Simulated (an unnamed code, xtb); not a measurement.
C2HFTe: 4 structures ranked

4 gas-phase structures of C2HFTe, found in a search over its isomers (lower ones may exist). Each was relaxed with GFN2-xTB:

A. `FC1=C[Te]1`, a singlet
B. `FC=C=[Te]`, a singlet
C. `C#C[Te]F`, a singlet
D. `FC#C[TeH]`, a singlet

Which do you expect lowest at r2SCAN-D4/def2-SVP, and how would the others follow?

Calculated order at r2SCAN-D4/def2-SVP: B (0.0), C (7.5), A (11.3), D (17.7) kcal/mol. CCSD(T)/def2-TZVPP after further relaxation puts C lowest instead.

Energies above the lowest of each column, in kcal/mol; the last columns are at PBE0-D3(BJ)/def2-SVP geometries (a dash: not run or not comparable):

```json
{"structure": "B", "GFN2-xTB": "18.7", "HF/STO-3G": "4.6", "r2SCAN-D4/def2-SVP": "0.0", "PBE0-D3(BJ)/def2-SVP": "0.0", "CCSD(T)/def2-TZVPP": "3.1"}
{"structure": "C", "GFN2-xTB": "0.0", "HF/STO-3G": "14.7", "r2SCAN-D4/def2-SVP": "7.5", "PBE0-D3(BJ)/def2-SVP": "6.4", "CCSD(T)/def2-TZVPP": "0.0"}
{"structure": "A", "GFN2-xTB": "27.5", "HF/STO-3G": "16.4", "r2SCAN-D4/def2-SVP": "11.3", "PBE0-D3(BJ)/def2-SVP": "9.1", "CCSD(T)/def2-TZVPP": "15.6"}
{"structure": "D", "GFN2-xTB": "16.5", "HF/STO-3G": "0.0", "r2SCAN-D4/def2-SVP": "17.7", "PBE0-D3(BJ)/def2-SVP": "14.7", "CCSD(T)/def2-TZVPP": "–"}
```

CCSD(T)/def2-TZVPP puts C lowest of those it was run on; HF/STO-3G picks D, r2SCAN-D4/def2-SVP picks B, PBE0-D3(BJ)/def2-SVP picks B. CCSD(T)/def2-TZVPP orders those it was run on as C (0.0), B (3.1), A (15.6) kcal/mol. Frequencies (PBE0-D3(BJ)/def2-SVP) were run for A, B, C alone. Atoms past krypton carry core potentials in the def2 sets, without spin–orbit terms.

Over these structures GFN2-xTB departs from r2SCAN-D4/def2-SVP by 10.9 kcal/mol on average once a common shift is removed. The r2SCAN-D4/def2-SVP energy: about 1.7 s on a shared host (unnamed code).

Hardware used for the timed runs behind this: one thread of Arm Neoverse V1. The machines were shared, and the unnamed code was a development build.
